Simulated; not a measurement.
Trial structure: CCl(CH3), start shape: bent 90.

```xyz
6

C      0.6471     0.0000    -1.0763
Cl     1.9348     0.0000     0.2114
C     -0.4525     0.0000     0.0233
H     -1.4363     0.0000    -0.4460
H     -0.3465    -0.8898     0.6438
H     -0.3465     0.8898     0.6438
```
Charge 0, spin multiplicity 1.

Method: PBE/def2-TZVP, restricted.

After 8 energy evaluations the energy has fallen by 55.9 kJ/mol and the intended bonds are there, in a shape that is bent, 109°. The end point (Cs): first-order saddle, 242i cm⁻¹. The lowest imaginary mode moves mainly H6, H5, H4. The symmetry of the start probably held the run here.
Pushed off the saddle, the structure relaxes by a further 5.46 kJ/mol and now the bonds are those of the previous point, in a shape that is bent, 110° (now against before: sorted bond angles differing by up to 9°; Cl–C–C–H torsions 3/122/130° against 58/180°). The end point (C1, close to Cs): minimum, with a very soft lowest mode of 25 cm⁻¹.

Final geometry:
Bond lengths (Å): C1–Cl2 1.721, C1–C3 1.480, C3–H4 1.106, C3–H5 1.109, C3–H6 1.102; angles (°): Cl2–C1–C3 110.2, C1–C3–H4 106.4, C1–C3–H5 104.9, C1–C3–H6 119.6, H4–C3–H5 102.6, H4–C3–H6 111.3, H5–C3–H6 110.5.

The multiplicity was held at 1; other spin states were not compared, and one may lie lower. Bonds are judged by distance (1.2 times the sum of covalent radii, 1.32 for bridging hydrogen, 1.5 where pieces are held stiffly; atoms across a flat four-ring of two O, N, S or halogen bridges, and doubly bridged s-block atoms, are not joined).
